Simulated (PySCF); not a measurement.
## Molecular orbitals of At2

PBE0 at R = 2.852 Å; basis At cc-pVTZ-PP with ECP60; scalar-relativistic core potentials; PySCF 2.14. State: ³Πu (triplet), unpaired electrons σ ↑, π ↑, a second solution, started from another occupation. Only the outer orbitals are listed.

| spin | orbital | occ. | ε (eV) | main shells (%) |
| --- | --- | --- | --- | --- |
| α | σg | 1 | -22.60 | 98 s |
| α | σu | 1 | -21.03 | 99 s |
| α | σg | 1 | -10.46 | 98 p |
| α | πu | 1 | -9.21 | 99 p |
| α | πu | 1 | -8.64 | 99 p |
| α | πg | 1 | -7.80 | 99 p |
| α | πg | 1 | -7.18 | 99 p |
| α | σu | 1 | -5.58 | 96 p |
| α | σg | 0 | 2.20 | 94 s |
| α | πu | 0 | 4.07 | 98 d |
| α | σu | 0 | 4.26 | 80 s, 15 d |
| β | σg | 1 | -21.77 | 97 s |
| β | σu | 1 | -19.99 | 99 s |
| β | σg | 1 | -9.38 | 96 p |
| β | πu | 1 | -8.32 | 99 p |
| β | πu | 1 | -7.89 | 98 p |
| β | πg | 1 | -6.80 | 100 p |
| β | πg | 0 | -5.17 | 100 p |
| β | σu | 0 | -2.99 | 99 p |
| β | σg | 0 | 2.45 | 93 s |

Q: Which are the highest filled and the lowest empty level, where do they sit, and how wide is the gap?

A: Highest filled α σu at -5.58 eV (in %: 96 p); lowest empty β πg at -5.17 eV (in %: 100 p); the gap at PBE0 is 0.41 eV.

| Property | Result |
| --- | --- |
| bond order (Mayer) | 1.05 |
| ⟨S²⟩ | 2.006 |

Spin–orbit coupling is left out, which matters for elements this heavy, above all for dissociation energies.
